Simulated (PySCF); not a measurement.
## NMR parameters of (FGaNMe)3 ring

(FGaNMe)3 ring, C3H9F3Ga3N3, point group C1.

Bonds: Ga1-F2, Ga1-N3, Ga1-N11, N3-C4, N3-Ga5, Ga5-F6, Ga5-N7, N7-C8, N7-Ga9, Ga9-F10, Ga9-N11, N11-C12. C4 carries H13, H14, H15; C8 carries H16, H17, H18; C12 carries H19, H20, H21.

GIAO calculations in PySCF 2.14 on the PBE0-D3(BJ)/def2-SVP structure: isolated species, non-relativistic, equivalent atoms averaged; basis pcSseg-1 (pcSseg-2 on Ga).

(1) Give the isotropic shieldings (ppm) with B3LYP, PBE, PBE0.

(2) And the chemical shifts, against references computed in the same way?

(3) Which part of the shielding of Ga1/Ga5/Ga9 depends on the functional?

## Answers

(1) 
```json
{"atoms": "Ga1/Ga5/Ga9", "environment": "Ga bonded to F, 2 N", "B3LYP": "1412", "PBE": "1370", "PBE0": "1439"}
{"atoms": "F2/F6/F10", "environment": "fluorine bonded to Ga", "B3LYP": "366.3", "PBE": "348.1", "PBE0": "375.0"}
{"atoms": "N3/N7/N11", "environment": "nitrogen bonded to C, 2 Ga", "B3LYP": "198.4", "PBE": "190.4", "PBE0": "211.6"}
{"atoms": "C4/C8/C12", "environment": "carbon bonded to N, 3 H", "B3LYP": "142.1", "PBE": "142.1", "PBE0": "148.2"}
{"atoms": "H13/H14/H15/H16/H17/H18/H19/H20/H21", "environment": "hydrogen on a carbon bonded to N", "B3LYP": "28.24", "PBE": "27.96", "PBE0": "28.16"}
{"atoms": "HOMO–LUMO gap (eV)", "environment": "–", "B3LYP": "5.26", "PBE": "3.57", "PBE0": "5.81"}
```

(2) 
| atoms | nucleus, reference | B3LYP | PBE | PBE0 |
| --- | --- | --- | --- | --- |
| Ga1/Ga5/Ga9 | 71Ga, [Ga(H2O)6]3+ | 387 | 377 | 378 |
| F2/F6/F10 | 19F, CFCl3 | -194.4 | -203.3 | -197.8 |
| N3/N7/N11 | 15N, NH3 | 65.1 | 74.6 | 54.1 |
| C4/C8/C12 | 13C, TMS | 37.1 | 37.9 | 36.2 |
| H13/H14/H15/H16/H17/H18/H19/H20/H21 | 1H, TMS | 3.15 | 3.23 | 3.10 |

(3) Diamagnetic: B3LYP 2649, PBE 2649, PBE0 2648 ppm; paramagnetic: B3LYP -1237, PBE -1280, PBE0 -1210 ppm. The diamagnetic part, set mainly by inner electrons, hardly moves; the paramagnetic part goes with low-lying magnetically allowed excitations and carries the spread.

Relativistic effects, spin–orbit coupling among them, are left out; they matter for Ga and for the light atoms bonded to it. Unscaled 19F shifts against computed CFCl3 carry errors that often reach 10 to 50 ppm. Experimental scales use liquid or dissolved standards, which lie at an offset from isolated NH3 (liquid NH3: subtract about 20 ppm).

Wall-clock times with 21 atoms in the input: B3LYP/pcSseg-1 Ga:pcSseg-2 NMR shielding, 1.9 min; PBE/pcSseg-1 Ga:pcSseg-2 NMR shielding, 2 min; PBE0/pcSseg-1 Ga:pcSseg-2 NMR shielding, 2.3 min. They ran on 2 threads of Intel Xeon Platinum 8375C. The times give a sense of scale, and aren't a controlled comparison. The hosts were shared with other jobs, which can slow a run.
